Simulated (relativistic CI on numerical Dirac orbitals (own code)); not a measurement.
Radial Dirac CI calculation of Th.

Command:

```sh
python run_levels.py task.json out
```

Input:

```
atom Th  Z=90  charge=0  electrons=90
nucleus A=232  rms_radius_fm=5.7848
hamiltonian dirac-coulomb  breit=on  qed=on  c_scale=1
orbitals kli  potential=per-configuration
slater_scale 1
correlation none
mixing on
grid step=0.0125 r_max=323.6
scf mixing=0.2 start=green max_iterations=150 tolerance=2e-08 node_fill=0.05
configurations
  [Rn] 6d2 7s2
  [Rn] 6d3 7s
  [Rn] 6d4
  [Rn] 6d2 7s 7p
  [Rn] 5f 6d 7s2
end
```

Output:

```
SCF 1: [Rn] 6d2 7s2
 iter      energy (Ha)   residual   last orbital (Ha)
    1    -26496.699995   1.75e+00     -0.17567
    2    -26503.994196   1.27e+00     -0.19329
    3    -26509.995076   3.80e-01     -0.23337
    4    -26510.426680   9.72e-02     -0.27065
    5    -26510.434067   5.37e-02     -0.26454
    6    -26510.438899   1.33e-02     -0.26146
    7    -26510.438773   4.30e-03     -0.26104
    8    -26510.439712   6.46e-04     -0.26228
    9    -26510.439755   6.04e-04     -0.26230
   10    -26510.439872   2.90e-05     -0.26244
   11    -26510.439871   1.93e-05     -0.26244
   12    -26510.439870   1.53e-06     -0.26245
   13    -26510.439869   1.23e-06     -0.26245
   14    -26510.439869   7.10e-08     -0.26245
   15    -26510.439869   5.46e-08     -0.26245
   16    -26510.439869   4.77e-08     -0.26245
   17    -26510.439869   9.61e-09     -0.26245
SCF 2: [Rn] 6d3 7s
 iter      energy (Ha)   residual   last orbital (Ha)
    1    -26496.633508   1.75e+00     -0.17567
    2    -26503.945531   1.28e+00     -0.19247
    3    -26509.954734   3.77e-01     -0.22543
    4    -26510.380568   9.28e-02     -0.24887
    5    -26510.390514   4.36e-02     -0.24542
    6    -26510.395100   6.36e-03     -0.23664
    7    -26510.395144   3.06e-03     -0.23616
    8    -26510.395898   2.22e-04     -0.23681
    9    -26510.395951   2.02e-04     -0.23672
   10    -26510.395933   2.45e-05     -0.23674
   11    -26510.395936   7.42e-06     -0.23674
   12    -26510.395937   8.77e-07     -0.23675
   13    -26510.395937   1.87e-07     -0.23675
   14    -26510.395937   3.74e-08     -0.23675
   15    -26510.395937   3.22e-08     -0.23675
   16    -26510.395937   2.18e-08     -0.23675
   17    -26510.395937   5.77e-09     -0.23675
SCF 3: [Rn] 6d4
 iter      energy (Ha)   residual   last orbital (Ha)
    1    -26496.551299   1.76e+00     -0.08348
    2    -26503.877448   1.28e+00     -0.10261
    3    -26509.889275   3.77e-01     -0.14231
    4    -26510.302170   1.15e-01     -0.16701
    5    -26510.321088   4.86e-02     -0.16508
    6    -26510.327221   5.46e-03     -0.14576
    7    -26510.328543   1.16e-03     -0.14661
    8    -26510.328561   7.07e-04     -0.14724
    9    -26510.328564   5.16e-05     -0.14683
   10    -26510.328563   2.23e-05     -0.14685
   11    -26510.328568   3.47e-06     -0.14686
   12    -26510.328567   6.92e-07     -0.14686
   13    -26510.328567   7.91e-08     -0.14686
   14    -26510.328567   2.32e-08     -0.14686
   15    -26510.328567   1.51e-09     -0.14686
SCF 4: [Rn] 6d2 7s 7p
 iter      energy (Ha)   residual   last orbital (Ha)
    1    -26496.592689   1.75e+00     -0.09395
    2    -26503.901175   1.27e+00     -0.10669
    3    -26509.899889   3.94e-01     -0.12050
    4    -26510.155592   2.66e-01     -0.12149
    5    -26510.347293   5.84e-02     -0.12013
    6    -26510.356278   4.97e-03     -0.11447
    7    -26510.356604   2.49e-03     -0.11372
    8    -26510.357120   4.47e-04     -0.11403
    9    -26510.357129   1.22e-04     -0.11389
      ... 6 steps not shown
SCF 5: [Rn] 5f 6d 7s2
 iter      energy (Ha)   residual   last orbital (Ha)
    1    -26496.104106   1.78e+00     -0.17567
    2    -26503.883009   1.27e+00     -0.18084
    3    -26509.314823   6.03e-01     -0.21746
    4    -26510.147176   2.71e-01     -0.24419
    5    -26510.374678   5.18e-02     -0.27602
    6    -26510.372664   6.04e-02     -0.27310
    7    -26510.374156   1.04e-02     -0.30646
    8    -26510.374777   1.15e-02     -0.30906
    9    -26510.376092   1.31e-03     -0.31338
   10    -26510.376025   2.91e-04     -0.31212
   11    -26510.376019   1.01e-04     -0.31209
   12    -26510.376021   2.55e-05     -0.31202
   13    -26510.376010   1.09e-05     -0.31203
   14    -26510.376014   3.62e-06     -0.31203
   15    -26510.376013   1.06e-06     -0.31203
   16    -26510.376013   6.17e-07     -0.31203
   17    -26510.376013   3.94e-07     -0.31203
   18    -26510.376013   1.47e-08     -0.31203
orbital energies (Ha): 5d3/2 -3.5177  5d5/2 -3.2709  6s -1.7452  6p1/2 -1.1460  6p3/2 -0.8652  6d3/2 -0.2197  6d5/2 -0.2020  7s -0.2624
configuration averages (Ha): Dirac-Coulomb, Breit, QED
  6d2 7s2                     -26510.439869   34.663786   24.279515
  6d3 7s                      -26510.395937   34.663331   24.278899
  6d4                         -26510.328567   34.662925   24.278337
  6d2 7s 7p                   -26510.357133   34.663772   24.279090
  6d 7s2 5f                   -26510.376013   34.660780   24.278865
levels: no., configuration, term, J, E (cm-1), weight
   1 6d2 7s2                3F   2                0.0  0.78
   2 6d2 7s2                3P   0              742.9  0.57
   3 6d2 7s2                3P   1             1263.7  0.57
   4 6d2 7s2                3P   2             1762.3  0.48
   5 6d2 7s2                3F   3             1850.2  0.87
   6 6d3 7s                 5F   1             2966.3  0.98
   7 6d3 7s                 5F   2             3441.0  0.99
   8 6d2 7s2                3F   4             3640.6  0.82
   9 6d3 7s                 5F   3             4146.7  0.99
  10 6d3 7s                 5F   4             5063.4  0.98
  11 6d2 7s2                1D   2             5524.1  0.59
  12 6d2 7s 7p              5G*  2             5915.2  0.89
  13 6d3 7s                 5F   5             6117.8  0.97
  14 6d2 7s 7p              5G*  3             7433.4  0.88
lowest total energy -26451.539314 Ha
end: converged
```

Against the reference input this run has: SCF mixing 0.2. The reference run ends at -26451.539314 Ha with Breit and QED terms. The change (SCF mixing 0.2) leaves the energy and the levels as they were.

With so few configurations and no correlation, terms lie too far apart (by 10 to 50 % or more near neutrality), their order can be wrong, and levels of other configurations are missing. Terms and fine structure of an open d or f shell near neutrality can be off by tens of per cent either way. Levels that differ in their count of f electrons can be misplaced by tens of thousands of cm⁻¹.

Run time about 1 s of CPU on one thread of Neoverse-V1 (shared host).
